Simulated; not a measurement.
Basis-set extrapolation for `C[Si]1(F)CCO1` (PBE0-D4/def2-TZVP geometry, frozen core, the Gaussian-basis code of the program). Multiplicity 1, RHF reference.

|  | def2-TZVPP | def2-QZVPP |
| --- | --- | --- |
| HF | -581.161227 | -581.184363 |
| MP2 correlation | -1.112207 | -1.197303 |
| CCSD(T) correlation | -1.193539 | not run |

Energies in hartree. Use E(X) = E(∞) + A·exp(−7.88·√X) for Hartree–Fock and E(X) = E(∞) + B·X^(−2.97) for correlation, with X = 3 and 4, and add CCSD(T) minus MP2 of the smaller set to the MP2 limit.

Question: What is the CCSD(T) energy at the basis-set limit?

Answer: HF limit: -581.184363 + (-0.023136) × 0.13774 = -581.18755. MP2 limit: -1.197303 + (-0.085096) × 0.74074 = -1.26034. Higher-order term: -1.193539 − (-1.112207) = -0.08133. Total: -582.52922 hartree, 458.0 kJ/mol below CCSD(T)/def2-TZVPP.

Wall times of runs on this molecule (13 atoms): PBE0-D4/def2-TZVPP single point, 2.2 s; PBE0-D4/def2-TZVP relaxation, 12 s. They ran on one NVIDIA H100 GPU, with 2 threads of AMD EPYC 7R13. The hosts and some GPUs were shared, and the program was a development build.
